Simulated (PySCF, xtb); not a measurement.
Ga(H)2(F)(MeCN) (C2H5FGaN), SMILES N#CC.[F][GaH2] (of its parts, which are bonded in the computed structure), neutral, multiplicity 1.

GFN2-xTB run with xtb at its own geometry gives an orbital gap of 3.30 eV and a dipole moment of 7.59 D.

Geometry: ωB97X-D3(BJ)/def2-SVP. The structure was generated by enumeration; whether it is a known compound was not checked.

**Question.** What does r2SCAN/def2-TZVP (PySCF) give? (The exact figures need the calculation; the answer reports its results.)

**Answer.** gap 4.99 eV (levels -6.52 and -1.53 eV), dipole 8.13 D.
